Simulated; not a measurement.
All-electron atom: Fe V in [Ar] 3d4.

Calculated with a radial shooting solver on a logarithmic mesh with Libxc functionals: scalar-relativistic Kohn-Sham, SCAN, spin-polarised, spherical densities, finite nucleus; open shells are filled with parallel spins first; meta-GGA in the generalised Kohn-Sham scheme; Fermi nuclear charge, rms radius 3.7377 fm.

Energy parts (eV):
| part | energy |
|---|---|
| total | -34528.811 |
| kinetic | 34947.481 |
| electron-nucleus | -81250.592 |
| Hartree | 13256.254 |
| exchange-correlation | -1481.953 |

Orbitals (lengths in bohr, moments of r in powers of bohr; r(90%) holds 90 % of the orbital's charge):
orbital,occ.,eigenvalue (eV),<r^2>,r(90%)
1s up,1,-7083.749,0.004599,0.104
1s down,1,-7083.759,0.004599,0.104
2s up,1,-892.0369,0.08399,0.413
2s down,1,-888.6844,0.08349,0.412
2p up,3,-767.3196,0.06830,0.386
2p down,3,-764.8329,0.06778,0.384
3s up,1,-158.5277,0.7212,1.18
3s down,1,-151.6266,0.7324,1.19
3p up,3,-122.4813,0.7967,1.26
3p down,3,-115.6809,0.8129,1.27
3d up,4,-65.7475,1.014,1.49

The highest occupied level is 3d up at -65.747 eV. The electron density at the nucleus is 1.519e+04 e/bohr^3 (large components only). The density falls to 0.001 e/bohr^3 at r = 2.47 bohr. Summed over all electrons, <r^2> = 10.92 bohr^2, which gives a Langevin (diamagnetic) susceptibility term of -8.65 x 10^-6 cm^3/mol. The spin density at the nucleus is -1.208 e/bohr^3 (1s -0.008, 2s -3.547, 3s 2.348). For comparison, the ionisation energy in NIST's Atomic Spectra Database is 75.0 eV (semi-empirical). In exact Kohn-Sham theory the highest level is minus the ionisation energy, but local and semilocal functionals leave it too shallow, through self-interaction and a potential that decays too fast; potentials with the right tail come closer. Spin moment in Bohr magnetons: 4.

Empty levels of this run are not shown, since the potential may be unsettled where no density lies.

Run time: the run behind this took 0.21 s (wall time) on one thread (processor not recorded).
